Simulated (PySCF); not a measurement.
Structure problem from calculated spectra and properties.

Elements present: C, H, O and Si. Monoisotopic mass: 114.0501 u.

| Property | Result |
| --- | --- |
| 13C NMR | chemical shifts (computed TMS as zero) by class: 54.6 (1 C), 34.0 (2 C), 7.0 (1 C), -2.2 (1 C) ppm [GIAO PBE0/pcSseg-1] |
| Polarisability | 84.0 au [CAM-B3LYP/def2-SVPD] |
| UV, first state | lowest singlet excitation: 6.44 eV (192 nm, f = 0.010) [TDDFT CAM-B3LYP/def2-SVPD] |
| Dipole | 0.56 D [CAM-B3LYP/def2-SVPD] |
| 1H NMR | chemical shifts (computed TMS as zero) by class: 5.09 (2 H), 2.09 (1 H), 1.86 (2 H), 0.61 (2 H), 0.26 (3 H) ppm [GIAO PBE0/pcSseg-1] |
| Triplet | lowest triplet excitation (Tamm–Dancoff): 6.29 eV [TDA CAM-B3LYP/def2-SVPD] |
| UV, strongest line | among the 8 lowest singlet transitions: S8 at 7.96 eV (156 nm, f = 0.077) [TDDFT CAM-B3LYP/def2-SVPD] |
| Rotational structure | rotational constants A, B, C: 5.959, 1.133, 1.072 GHz [GFN2-xTB] |
| NMR, other nuclei | isotropic shieldings of nuclei other than C and H, by class: 325 (1 O), 364 (1 Si) ppm [GIAO PBE0/pcSseg-1] |

Electronic properties: PySCF, gas phase, density fitting. Levels stand in brackets. One conformer (not necessarily the lowest) at the GFN2-xTB geometry, without solvent, vibrations or thermal averaging. GFN2-xTB frequencies show an imaginary mode (26i cm⁻¹), so this geometry is no minimum at that level. Each NMR value is the plain mean over a class of atoms that symmetry, rotation or inversion makes alike.

Problem. Which formula fits the mass and the elements?

Solution. C5H10OSi (calculated 114.0501). No other formula that holds each of these elements comes within 0.0003 u with a fitting electron parity and a possible valence count.

Problem. What is the compound? Reason from the data.

Solution. Numbering: `[CH3:1][SiH2:2][O:3][C@:4]12[CH2:5][C@H:6]1[CH2:7]2`. Its formula, C5H10OSi, gives 2 degrees of unsaturation: 2 rings and 0 π bonds in the structure found. 5 carbons fall into 4 classes; from least to most shielded: ring sp3 carbon bound to oxygen [C4] (54.6 ppm), three-membered-ring carbon [C5/C7] (34.0 ppm, 2 C, up to 2.0 ppm apart in this geometry), sp3 carbon at a ring junction [C6] (7.0 ppm), Si-methyl carbon [C1] (-2.2 ppm). Hydrogen classes from least to most shielded: 2 H on an oxygen-bound silicon, Si2 (5.09 ppm), 1 H on an sp3 carbon at a ring junction, C6 (2.09 ppm), 2 H on 2 three-membered-ring carbons, C5/C7 (1.86 ppm), 2 H on 2 three-membered-ring carbons, C5/C7 (0.61 ppm), 3 H on an Si-methyl carbon, C1 (0.26 ppm, a mean of values up to 0.8 ppm apart in this geometry). The other shieldings belong to: 325 ppm, silyl ether oxygen [O3]; 364 ppm, oxygen-bound silicon [Si2]. The optimised geometry has point group C1 and is an asymmetric top. Structure: `[SiH2](C)O[C@]12[C@@H](C2)C1`. Computed isomers that give other values at the same levels: `C=C[Si@@H]1CCCO1` (13C chemical shifts (computed TMS as zero) by class: 145.4 (1 C), 142.7 (1 C), 72.0 (1 C), 29.6 (1 C), 14.3 (1 C) ppm); `CC1=CC[Si@]1(C)O` (13C chemical shifts (computed TMS as zero) by class: 163.0 (1 C), 151.2 (1 C), 30.0 (1 C), 21.1 (1 C), -2.0 (1 C) ppm); `O=C[C@H]1CC[SiH2]C1` (13C chemical shifts (computed TMS as zero) by class: 213.3 (1 C), 55.8 (1 C), 29.0 (1 C), 13.1 (1 C), 5.1 (1 C) ppm). The assignments are read from this structure; whether some other isomer fits the data as well wasn't checked.

Shape of the structure used: `[CH3:1][SiH2:2][O:3][C@:4]12[CH2:5][C@H:6]1[CH2:7]2`: C1–Si2–O3–C4 -172°, Si2–O3–C4–C5 -134°.

Wall-clock times with 17 atoms in the input: PBE0/pcSseg-1 NMR shielding (4 runs), 45 to 56 s each; TDDFT CAM-B3LYP/def2-SVPD, 94 s. They ran on one thread of Arm Neoverse N1 or Arm Neoverse V1 (where recorded). Each time covers all that its run computed. Some hosts were shared with other jobs.
